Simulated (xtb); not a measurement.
xtb input:

```bash
xtb mol.xyz --gfn 2 --ohess tight --chrg 0 --uhf 0
```
mol.xyz:
```
3

In    -0.95984838    -0.93808440    -0.86687829
O      0.20622746     0.15746464     0.19054074
H      0.80289314     0.75228594     0.67980135
```

Task: What final total energy does it print?

Result: -5.85927 Eh (GFN2-xTB).
